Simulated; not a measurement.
Program: an electronic-structure code.

Input file:

```yaml
crystal:
  periodic: [false, false, false]
  atoms:
    - { symbol: O, position_ang: [-2.649364, 1.529039, 1.538701] }
    - { symbol: In, position_ang: [-1.351635, 0.338305, 0.562451] }
    - { symbol: Cl, position_ang: [0.735803, 1.949696, 0.497244] }
    - { symbol: Si, position_ang: [0.109494, -1.409196, -0.670836] }
    - { symbol: Al, position_ang: [2.019644, 0.245859, -0.50293] }
    - { symbol: H, position_ang: [-3.503681, 1.068144, 1.663059] }
    - { symbol: H, position_ang: [-0.067785, -2.647591, 0.181337] }
    - { symbol: H, position_ang: [-0.708414, -1.664523, -1.919385] }
    - { symbol: H, position_ang: [2.433183, 0.781907, -1.953754] }
    - { symbol: H, position_ang: [3.065855, -0.24284, 0.606813] }
basis:
  gaussian: { orbitals: def2-SVP }
hamiltonian:
  xc: pbe
neb:
  order_check: false
  images: 5
  f_tol: 0.05
  max_iterations: 8
  initial_path: idpp
  final_atoms:
    - { symbol: O, position_ang: [-1.81556234, 2.00883252, 1.33678518] }
    - { symbol: In, position_ang: [-1.66317917, 0.11185952, 0.64265829] }
    - { symbol: Cl, position_ang: [-3.72991498, -0.95397674, 1.14310155] }
    - { symbol: Si, position_ang: [0.23617473, -1.18074587, -0.57168683] }
    - { symbol: Al, position_ang: [2.28689864, 0.15085261, -0.65466043] }
    - { symbol: H, position_ang: [-1.00607604, 2.5192782, 1.13986278] }
    - { symbol: H, position_ang: [0.32345621, -2.47600257, 0.19617277] }
    - { symbol: H, position_ang: [-0.37955035, -1.47460594, -1.91837793] }
    - { symbol: H, position_ang: [2.43791099, 1.25831686, -1.80068005] }
    - { symbol: H, position_ang: [3.39294231, -0.0150086, 0.48952467] }
  n_images: 5
```

Run as:

```bash
$ dft run input.yaml --threads 2 --pin off --max-ram 3072MiB --backend cpu --events-out ev --progress --plain --runs-dir out
```

Question: What happens when this is run?

Answer: The program refused the input.

```
Error: YAML parse error: error: line 35 column 3: unknown field `n_images`, expected one of images, spring, climbing, order_check, relax_end_points, f_tol, exx_force_gate, max_iterations, max_displacement, density_extrapolation, optimiser, initial_path, freeze_fraction, magnetization_jump, magnetization_bend, levels_near_fermi, parallel_images, constraints, final_atoms
  --> <input>:35:3
   |
33 |     - { symbol: H, position_ang: [2.43791099, 1.25831686, -1.800680…
34 |     - { symbol: H, position_ang: [3.39294231, -0.0150086, 0.4895246…
35 |   n_images: 5
   |   ^ unknown field `n_images`, expected one of images, spring, climbing, order_check, relax_end_points, f_tol, exx_force_gate, max_iterations, max_displacement, density_extrapolation, optimiser, initial_path, freeze_fraction, magnetization_jump, magnetization_bend, levels_near_fermi, parallel_images, constraints, final_atoms
```

Run time: the PBE/def2-SVP path search behind this (10 atoms in its input) lasted 0.03 s of wall time on 2 threads of Intel Xeon Platinum 8488C (Sapphire Rapids). The host was shared with other jobs. The program was a development build.
